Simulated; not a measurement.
## Nudged elastic band run: F3H3OTi

input.yaml

```yaml
crystal:
  periodic: [false, false, false]
  atoms:
    - { symbol: Ti, position_ang: [-0.308187, 0.469142, -0.266117] }
    - { symbol: O, position_ang: [-0.062131, -0.147719, 1.355302] }
    - { symbol: H, position_ang: [-0.535314, -0.416787, 2.148855] }
    - { symbol: F, position_ang: [1.233271, 0.776986, -0.99983] }
    - { symbol: F, position_ang: [-1.243193, 1.929813, -0.198468] }
    - { symbol: F, position_ang: [-1.197883, -0.687211, -1.206622] }
    - { symbol: H, position_ang: [1.657155, -2.81695, 2.3938] }
    - { symbol: H, position_ang: [1.389281, -2.183576, 2.06598] }
basis:
  gaussian: { orbitals: def2-SVP }
hamiltonian:
  xc: pbe0
neb:
  order_check: false
  images: 7
  f_tol: 0.05
  max_iterations: 60
  final_atoms:
    - { symbol: Ti, position_ang: [-0.05725546, -0.35859091, -0.1565949] }
    - { symbol: O, position_ang: [0.66992576, -0.15187138, 1.94956285] }
    - { symbol: H, position_ang: [-0.06015742, 0.22505936, 2.4600751] }
    - { symbol: F, position_ang: [1.40129738, 0.44561646, -0.64084459] }
    - { symbol: F, position_ang: [-1.3655096, 0.54919872, 0.59418795] }
    - { symbol: F, position_ang: [-0.76921225, -0.86650626, -1.65083647] }
    - { symbol: H, position_ang: [0.19157276, -1.94428509, 0.35272101] }
    - { symbol: H, position_ang: [0.92233781, -0.9749229, 2.38462906] }
  initial_path:
    images:
      - { positions_ang: [[-0.308187, 0.469142, -0.266117], [-0.062131, -0.147719, 1.355302], [-0.535314, -0.416787, 2.148855], [1.233271, 0.776986, -0.99983], [-1.243193, 1.929813, -0.198468], [-1.197883, -0.687211, -1.206622], [1.657155, -2.81695, 2.3938], [1.389281, -2.183576, 2.06598]] }
      - { positions_ang: [[-0.2353302, 0.36999982, -0.1867583], [-0.04163386, -0.15897816, 1.59284165], [-0.62135919, -0.44450775, 2.26667116], [1.34962001, 0.62632053, -0.89443714], [-1.16040072, 1.85020678, -0.2405251], [-1.11454068, -0.85397568, -1.08410339], [1.50843122, -2.50187674, 1.9146134], [1.24821242, -1.96349079, 1.92459773]] }
      - { positions_ang: [[-0.1624734, 0.27085763, -0.1073996], [-0.02113671, -0.17023732, 1.83038129], [-0.70740439, -0.4722285, 2.38448733], [1.46596902, 0.47565505, -0.78904428], [-1.07760844, 1.77060057, -0.28258221], [-1.03119837, -1.02074036, -0.96158478], [1.35970744, -2.18680348, 1.43542679], [1.10714385, -1.74340559, 1.78321546]] }
      - { positions_ang: [[-0.0896166, 0.17171545, -0.0280409], [-0.00063957, -0.18149648, 2.06792094], [-0.79344958, -0.49994925, 2.50230349], [1.58231803, 0.32498958, -0.68365142], [-0.99481616, 1.69099435, -0.32463931], [-0.94785605, -1.18750504, -0.83906617], [1.21098366, -1.87173022, 0.95624019], [0.96607527, -1.52332038, 1.64183318]] }
      - { positions_ang: [[-0.0167598, 0.07257326, 0.05131779], [0.01985758, -0.19275563, 2.30546059], [-0.87949478, -0.52767, 2.62011965], [1.69866704, 0.1743241, -0.57825856], [-0.91202388, 1.61138813, -0.36669642], [-0.86451374, -1.35426972, -0.71654756], [1.06225988, -1.55665697, 0.47705359], [0.82500669, -1.30323518, 1.50045091]] }
      - { positions_ang: [[-0.02688371, -0.03521778, -0.00066038], [0.18237462, -0.18253457, 2.21648615], [-0.67466044, -0.33948766, 2.58010851], [1.62432462, 0.24214719, -0.59390506], [-1.02539531, 1.34584078, -0.12647533], [-0.84068837, -1.23232886, -0.95011979], [0.8445881, -1.653564, 0.44597044], [0.84933947, -1.22115711, 1.72149545]] }
      - { positions_ang: [[-0.03700763, -0.14300882, -0.05263855], [0.34489167, -0.1723135, 2.12751172], [-0.4698261, -0.15130532, 2.54009738], [1.54998221, 0.30997028, -0.60955157], [-1.13876674, 1.08029343, 0.11374577], [-0.816863, -1.11038799, -1.18369202], [0.62691632, -1.75047103, 0.4148873], [0.87367225, -1.13907904, 1.94253999]] }
      - { positions_ang: [[-0.04713154, -0.25079987, -0.10461673], [0.50740872, -0.16209244, 2.03853728], [-0.26499176, 0.03687702, 2.50008624], [1.47563979, 0.37779337, -0.62519808], [-1.25213817, 0.81474607, 0.35396686], [-0.79303762, -0.98844713, -1.41726425], [0.40924454, -1.84737806, 0.38380415], [0.89800503, -1.05700097, 2.16358452]] }
      - { positions_ang: [[-0.05725546, -0.35859091, -0.1565949], [0.66992576, -0.15187138, 1.94956285], [-0.06015742, 0.22505936, 2.4600751], [1.40129738, 0.44561646, -0.64084459], [-1.3655096, 0.54919872, 0.59418795], [-0.76921225, -0.86650626, -1.65083647], [0.19157276, -1.94428509, 0.35272101], [0.92233781, -0.9749229, 2.38462906]] }
```

Command:

```bash
$ dft run input.yaml --threads 2 --pin off --max-ram 3072MiB --backend cpu --events-out ev --progress --plain --runs-dir out
```

Output, in part (warnings, iteration lines, the closing report on the highest movable image, with atoms numbered from 0):

```
NEB end point (image 0): max|allowed force component| = 1.659e-2 eV/Å (the criterion of neb.relax_end_points is 1.000e-2)
NEB end point (image 8): max|allowed force component| = 1.871e-2 eV/Å (the criterion of neb.relax_end_points is 1.000e-2)
NEB iter   1: max|band force component| = 9.452e0 eV/Å  barrier→ = 3.2577 eV  barrier← = 2.4504 eV  Δτ_max = 0.2000 Å  (278 SCF iters)
NEB iter   2: max|band force component| = 1.656e0 eV/Å  barrier→ = 1.8628 eV  barrier← = 1.0555 eV  Δτ_max = 0.2000 Å  (273 SCF iters)
NEB iter   3: max|band force component| = 3.232e0 eV/Å  barrier→ = 1.5939 eV  barrier← = 0.7866 eV  Δτ_max = 0.1029 Å  (255 SCF iters)
NEB iter   4: max|band force component| = 1.149e0 eV/Å  barrier→ = 1.5273 eV  barrier← = 0.7200 eV  Δτ_max = 0.1667 Å  (242 SCF iters)
NEB iter   5: max|band force component| = 1.003e0 eV/Å  barrier→ = 1.4530 eV  barrier← = 0.6457 eV  Δτ_max = 0.1165 Å  (245 SCF iters)
NEB iter   6: max|band force component| = 8.949e-1 eV/Å  barrier→ = 1.3766 eV  barrier← = 0.5693 eV  Δτ_max = 0.1982 Å  (232 SCF iters)
NEB iter   7: max|band force component| = 4.321e-1 eV/Å  barrier→ = 1.1899 eV  barrier← = 0.3825 eV  CI = image 6  Δτ_max = 0.2000 Å  (243 SCF iters)
NEB iter   8: max|band force component| = 9.085e-1 eV/Å  barrier→ = 1.3692 eV  barrier← = 0.5619 eV  CI = image 6  Δτ_max = 0.0999 Å  (246 SCF iters)
NEB iter   9: max|band force component| = 7.194e-1 eV/Å  barrier→ = 1.4132 eV  barrier← = 0.6058 eV  CI = image 6  Δτ_max = 0.1931 Å  (240 SCF iters)
NEB iter  10: max|band force component| = 1.168e0 eV/Å  barrier→ = 1.4889 eV  barrier← = 0.6816 eV  CI = image 6  Δτ_max = 0.1014 Å  (238 SCF iters)
NEB iter  11: max|band force component| = 6.798e-1 eV/Å  barrier→ = 1.4973 eV  barrier← = 0.6900 eV  CI = image 6  Δτ_max = 0.1953 Å  (237 SCF iters)
NEB iter  12: max|band force component| = 4.205e-1 eV/Å  barrier→ = 1.5025 eV  barrier← = 0.6952 eV  CI = image 6  Δτ_max = 0.1885 Å  (252 SCF iters)
NEB iter  13: max|band force component| = 8.429e-1 eV/Å  barrier→ = 1.5510 eV  barrier← = 0.7436 eV  CI = image 6  Δτ_max = 0.1018 Å  (236 SCF iters)
NEB iter  14: max|band force component| = 3.968e-1 eV/Å  barrier→ = 1.5086 eV  barrier← = 0.7012 eV  CI = image 6  Δτ_max = 0.1956 Å  (229 SCF iters)
NEB iter  15: max|band force component| = 4.242e-1 eV/Å  barrier→ = 1.4938 eV  barrier← = 0.6865 eV  CI = image 6  Δτ_max = 0.1009 Å  (246 SCF iters)
NEB iter  16: max|band force component| = 1.481e-1 eV/Å  barrier→ = 1.4945 eV  barrier← = 0.6872 eV  CI = image 6  Δτ_max = 0.1752 Å  (240 SCF iters)
NEB iter  17: max|band force component| = 8.068e-2 eV/Å  barrier→ = 1.4941 eV  barrier← = 0.6868 eV  CI = image 6  Δτ_max = 0.1980 Å  (221 SCF iters)
NEB iter  18: max|band force component| = 3.745e-1 eV/Å  barrier→ = 1.4938 eV  barrier← = 0.6865 eV  CI = image 6  Δτ_max = 0.0998 Å  (233 SCF iters)
NEB iter  19: max|band force component| = 9.628e-2 eV/Å  barrier→ = 1.4937 eV  barrier← = 0.6864 eV  CI = image 6  Δτ_max = 0.1806 Å  (224 SCF iters)
NEB iter  20: max|band force component| = 2.885e-1 eV/Å  barrier→ = 1.4937 eV  barrier← = 0.6864 eV  CI = image 6  Δτ_max = 0.0992 Å  (219 SCF iters)
NEB iter  21: max|band force component| = 3.941e-1 eV/Å  barrier→ = 1.4937 eV  barrier← = 0.6864 eV  CI = image 6  Δτ_max = 0.0498 Å  (216 SCF iters)
NEB iter  22: max|band force component| = 1.531e-1 eV/Å  barrier→ = 1.4937 eV  barrier← = 0.6864 eV  CI = image 6  Δτ_max = 0.1006 Å  (203 SCF iters)
NEB iter  23: max|band force component| = 1.690e-1 eV/Å  barrier→ = 1.4937 eV  barrier← = 0.6864 eV  CI = image 6  Δτ_max = 0.0504 Å  (210 SCF iters)
NEB iter  24: max|band force component| = 8.887e-2 eV/Å  barrier→ = 1.4937 eV  barrier← = 0.6864 eV  CI = image 6  Δτ_max = 0.0326 Å  (213 SCF iters)
NEB iter  25: max|band force component| = 3.410e-2 eV/Å  barrier→ = 1.4937 eV  barrier← = 0.6864 eV  CI = image 6  Δτ_max = 0.0000 Å  (414 SCF iters)
Total energy: -33340.36245474 eV, -1225.2357213025 hartree
Atom 0 at     0.094120    -0.179446     0.032759 Å, force    -0.000647     0.000269     0.000014 eV/Å
Atom 1 at     0.460200    -0.150917     1.990958 Å, force     0.000689     0.000508     0.000452 eV/Å
Atom 2 at    -0.265997     0.107270     2.574922 Å, force    -0.000143     0.000012    -0.000117 eV/Å
Atom 3 at     1.489320     0.565466    -0.645885 Å, force    -0.000011     0.000169    -0.000045 eV/Å
Atom 4 at    -1.222467     0.928666     0.279640 Å, force     0.000332    -0.000401    -0.000075 eV/Å
Atom 5 at    -0.613208    -1.149167    -1.223429 Å, force     0.000212    -0.000053    -0.000209 eV/Å
Atom 6 at     0.503391    -1.891626     0.731909 Å, force    -0.000293     0.000206     0.000245 eV/Å
Atom 7 at     0.487641    -1.306547     1.552026 Å, force    -0.000140    -0.000709    -0.000264 eV/Å
Dipole moment:    -0.110555    -0.102263     0.504793 e Å
```

The forces met the threshold. Beside the main top the profile has a ripple of under 15 meV (maxima at images 2, 6), which may be a very shallow well or noise. A vibrational analysis at the climbing image gives one clearly imaginary mode, 1183i cm⁻¹: a first-order saddle point. The orbitals stay closed-shell, which can raise the energy where a bond breaks towards radicals; this wasn't checked here.

Final band (atoms are numbered from 1 in the order of the input):

| image | path coordinate (Å) | energy (kJ/mol) | H7–H8 (Å) | Ti1–H7 (Å) | O2–H8 (Å) |
| --- | --- | --- | --- | --- | --- |
| 0 | 0.00 | 0.0 | 0.76 | 4.66 | 2.60 |
| 1 | 1.00 | 0.5 | 0.76 | 4.24 | 2.63 |
| 2 | 2.00 | 1.4 | 0.76 | 3.62 | 2.86 |
| 3 | 3.00 | 0.5 | 0.76 | 3.42 | 3.78 |
| 4 | 4.00 | 2.5 | 0.76 | 3.26 | 2.63 |
| 5 | 5.00 | 36.2 | 0.76 | 2.51 | 1.98 |
| 6 | 6.00 | 144.1 | 1.01 | 1.89 | 1.24 |
| 7 | 6.71 | 91.7 | 1.69 | 1.72 | 0.98 |
| 8 | 7.42 | 77.9 | 2.37 | 1.68 | 0.96 |

The run took 5.3 min on 2 threads of Intel(R) Xeon(R) 6975P-C (Granite Rapids), on a shared host, peak memory 0.26 GiB.
